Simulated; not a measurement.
U V, configuration [Rn] 5f2 (the NIST ground configuration).

Method: scalar-relativistic Kohn-Sham, PBE, spin-polarised, spherical densities, point nucleus; open shells are filled with parallel spins first (spin-orbit coupling, left out, can overturn this in heavy ions); computed with a radial shooting solver on a logarithmic mesh with Libxc functionals.

Energy parts (Ry):
part                        energy
total                  -55953.0571
kinetic                 65898.4319
electron-nucleus      -141479.7679
Hartree                 20569.5770
exchange-correlation     -941.2980

Orbitals (lengths in bohr, moments of r in powers of bohr; <r^-3> diverges for s and p1/2):
orbital,occ.,eigenvalue (Ry),<r>,<r^-3>,<1/r>
1s up,1,-8536.828,0.01363,-,123.1
1s down,1,-8536.828,0.01363,-,123.1
2s up,1,-1598.476,0.05727,-,28.98
2s down,1,-1598.475,0.05727,-,28.98
2p up,3,-1327.484,0.05340,47540,24.15
2p down,3,-1327.484,0.05340,47540,24.15
3s up,1,-405.7406,0.1478,-,10.68
3s down,1,-405.7262,0.1478,-,10.68
3p up,3,-330.5576,0.1521,11530,9.319
3p down,3,-330.5426,0.1521,11530,9.319
3d up,5,-265.5812,0.1384,1280,8.647
3d down,5,-265.5696,0.1383,1280,8.647
4s up,1,-105.5323,0.3201,-,4.657
4s down,1,-105.5228,0.3201,-,4.657
4p up,3,-80.98569,0.3449,3031,4.093
4p down,3,-80.97787,0.3449,3031,4.093
4d up,5,-56.36109,0.3580,306.7,3.697
4d down,5,-56.35258,0.3580,306.7,3.697
4f up,7,-30.26524,0.3546,68.46,3.353
4f down,7,-30.25142,0.3545,68.46,3.353
5s up,1,-25.67208,0.6668,-,2.097
5s down,1,-25.62339,0.6661,-,2.100
5p up,3,-18.09406,0.7508,715.7,1.809
5p down,3,-18.02794,0.7498,718.7,1.812
5d up,5,-10.12526,0.8802,59.14,1.502
5d down,5,-10.04049,0.8789,59.48,1.505
5f up,2,-2.96527,1.321,6.342,0.9874
5f down,0,-2.87439,1.331,6.300,0.9828
6s up,1,-6.23170,1.440,-,0.9158
6s down,1,-6.14153,1.444,-,0.9122
6p up,3,-4.30643,1.724,130.2,0.7495
6p down,3,-4.23593,1.734,127.7,0.7442
6d up,0,-2.42109,2.333,7.760,0.5440
6d down,0,-2.38036,2.354,7.506,0.5378
7s up,0,-2.24678,3.033,-,0.4225
7s down,0,-2.22102,3.049,-,0.4201
7p up,0,-1.72073,3.616,31.34,0.3535

The highest occupied level is 5f up at -40.345 eV. For comparison, the ionisation energy in NIST's Atomic Spectra Database is 46 eV (theoretical). In exact Kohn-Sham theory the highest level is minus the ionisation energy, but local and semilocal functionals leave it too shallow, through self-interaction and a potential that decays too fast; potentials with the right tail come closer. Summed over all electrons, <r^2> = 47.38 bohr^2, which gives a Langevin (diamagnetic) susceptibility term of -37.5 x 10^-6 cm^3/mol. The density falls to 0.001 e/bohr^3 at r = 3.43 bohr.

Time and hardware: the run behind this needed 0.64 s (wall time) on one thread (processor not recorded).
